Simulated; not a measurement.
Consider the formal exchange of groups at a B–O bond: `CB(F)OC(C)=O` + `BC` → `BCB(C)F` + `CC(=O)O`.

Gas-phase electronic energies from the program, PBE0-D4/def2-TZVP geometries. CCSD(T)/CBS is the MP2 limit (def2-TZVPP, def2-QZVPP) plus CCSD(T) − MP2 in def2-TZVPP, frozen cores. This one scheme is used for every species. Functionals use def2-TZVPP. Each species was taken in one conformer, which may not be the lowest.

```
             level  ΔE (kJ/mol)
           PBE0-D4         83.2
SCS-MP2/def2-QZVPP         91.5
```

Question: What does CCSD(T)/CBS give? (An estimate is asked.)

Answer: the program gave: +89.3 kJ/mol. The listed levels differ from it by -6.1, 2.2 kJ/mol.

Largest T1 diagnostic among the species: 0.015.

In def2-TZVPP, CCSD(T) changes the Hartree–Fock value by −15.3 kJ/mol (the triples alone add −1.7 kJ/mol) and MP2 changes it by −17.2 kJ/mol. From PBE to PBE0 (25 % exact exchange), in def2-TZVPP and without D4, ΔE moves by +4.7 kJ/mol.

CCSD(T)/CBS has its own doubt, a few kJ/mol and more with outer-core shells, so smaller differences from it don't rank the levels.

Wall-clock times of runs on species here: PBE0-D4/def2-TZVP vibrational analysis (2 runs), 38 to 43 s each. They ran on 2 threads (processor not recorded). Development build of the program.
